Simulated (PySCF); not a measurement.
# The potential of point charges around `O=C1CC[SiH2]1`

Species: `O=C1CC[SiH2]1`. Coordinates (GFN2-xTB, Å) and charges (e) from the PBE0/pcSseg-1 density (PySCF):

```tsv
atom	x	y	z	Mulliken	IAO	Hirshfeld	ESP-fitted
O1	2.310	0.390	0.816	-0.3227	-0.3626	-0.2286	-0.4702
C2	1.194	0.238	0.395	+0.0048	+0.1626	+0.0808	+0.4509
C3	0.146	-0.777	0.820	-0.2177	-0.3251	-0.0824	-0.2490
C4	-0.980	-0.388	-0.160	-0.5420	-0.5493	-0.1642	-0.2077
Si5	0.045	1.033	-0.950	+0.5997	+0.6419	+0.3396	+0.2362
H6	0.509	-1.797	0.695	+0.1546	+0.1661	+0.0549	+0.1088
H7	-0.122	-0.650	1.869	+0.1549	+0.1664	+0.0553	+0.1080
H8	-1.894	-0.092	0.349	+0.1490	+0.1523	+0.0387	+0.0702
H9	-1.244	-1.204	-0.831	+0.1493	+0.1524	+0.0388	+0.0710
H10	-0.406	2.395	-0.685	-0.0650	-0.1024	-0.0666	-0.0590
H11	0.448	0.856	-2.342	-0.0650	-0.1024	-0.0665	-0.0593
```

Points outside the species (Å): A (3.7, -1.1, 4.0); B (-8.6, -1.7, 1.8); C (0.5, 5.1, 2.7).

Task: Find the potential V = 14.3996 V·Å × Σ q/r of each set of charges at these points.

Result: In volts:

```csv
point,nearest atom,distance (Å),Mulliken,IAO,Hirshfeld,ESP-fitted
A,O1,3.78,-0.425,-0.391,-0.239,-0.325
B,H8,7.05,+0.062,+0.053,+0.041,+0.070
C,H10,4.43,-0.034,-0.017,-0.019,-0.026
```

Task: How far are the other sets from the ESP-fitted one at these points?

Result: Root-mean-square difference: IAO 0.040 V, Hirshfeld 0.052 V, Mulliken 0.058 V. The ESP scheme is a least-squares fit of atom-centred charges to the potential on four shells outside the van der Waals surface, with the total charge fixed.

Task: What energy would a point charge of +3 e have at A in the field of the ESP charges, leaving out polarisation?

Result: -0.976 eV = -94.1 kJ/mol, an attraction.

Geometry: GFN2-xTB; no solvent, vibrations or thermal averaging.

Timing: the PBE0/pcSseg-1 NMR shielding run behind this (11 atoms in its input) took 24 s of wall time on one thread of Arm Neoverse N1, with a peak memory of 0.58 GiB. The host was shared, so the time is rough.
